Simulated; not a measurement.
Z-matrix (Å, degrees):
```
C
Si 1 1.877
H 1 1.093 2 109.8
H 1 1.092 2 111.3 3 119.7
H 1 1.092 2 111.3 3 -119.7
Al 2 2.404 1 125.5 3 179.9
C 2 1.885 1 114.5 3 -26.3
C 2 1.885 1 114.5 3 26.0
H 6 1.590 2 123.6 1 0.0
H 6 1.590 2 117.0 1 -180.0
H 7 1.084 2 119.6 1 -149.5
H 7 1.086 2 116.3 1 -8.0
H 8 1.086 2 116.3 1 8.0
H 8 1.084 2 119.6 1 149.5
```

The species carries charge 0 and has multiplicity 1.

(1) List the r2SCAN/def2-TZVPP orbital energies in eV. (Best estimate.)

Results:

(1) The calculation gave: Occupied: -1790.30, -1516.94, -272.92, -272.91, -272.73, -140.80, -110.45, -95.67, -95.65, -95.63, -70.81, -70.56, -70.54, -20.22, -18.08, -15.19, -12.33, -11.74, -10.62, -10.27, -10.15, -9.56, -8.96, -7.68, -7.36, -6.39, -5.67. Lowest empty: -2.39, -0.09, 0.61, 0.68, 1.10, 1.39, 1.84, 2.41.
